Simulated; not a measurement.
H2BO3, charge -1, singlet, geometry from GFN2-xTB (a state made from the parent by changing its charge) (a gas-phase anion, which may not be bound at this level); SC-NEVPT2/cc-pVDZ, CASSCF(4,6) run with an electronic-structure code.

Here is a job for the program.
Input:
```yaml
crystal:
  periodic: [false, false, false]
  atoms:
    - {symbol: O, position_ang: [1.39719664, -0.49191128, 0.00502636]}
    - {symbol: B, position_ang: [0.21035898, -0.07406112, 0.00075676]}
    - {symbol: O, position_ang: [-0.98571404, -0.94172050, -0.01182380]}
    - {symbol: O, position_ang: [-0.17838640, 1.35156556, 0.00763599]}
    - {symbol: H, position_ang: [-1.78424660, -0.41233325, 0.00450589]}
    - {symbol: H, position_ang: [-1.13231782, 1.43916864, -0.01499811]}
basis:
  gaussian:
    orbitals: cc-pVDZ
total_charge: -1
magnetization: {spin_polarized: false}
correlation: {method: sc_nevpt2, electrons: all, active_space: {window: {electrons: 4, orbitals: 6}}}
```

The log (banner, timings and long lists left out):

```
Functional definition: HF
603 factors; integrals over basis functions are off by at most 1.6e-3 eV
mean field evaluation 1: about -6815.5420 eV, gradient 3.7e1 eV
mean field evaluation 2: about -6815.5456 eV, gradient 3.7e1 eV
mean field evaluation 4: about -6818.5950 eV, gradient 3.5e0 eV
mean field evaluation 8: about -6818.6356 eV, gradient 1.4e-1 eV
mean field -6818.63577624 eV, -250.5802429397 hartree, gradient 1.0e-6 eV, S^2 0.000000; 0 other end points of the search recorded, 0 dependent functions left out
reference -6818.63577624 eV, -250.5802429397 hartree; 16, 16 occupied and 50, 50 virtual orbitals, 603 factors
state -6820.42022969 eV, -250.6458203943 hartree
state -6820.42022969 eV, -250.6458203943 hartree; corrected -6836.16005864 eV, -251.2242484393 hartree
Total energy: -6836.16005864 eV, -251.2242484393 hartree
```
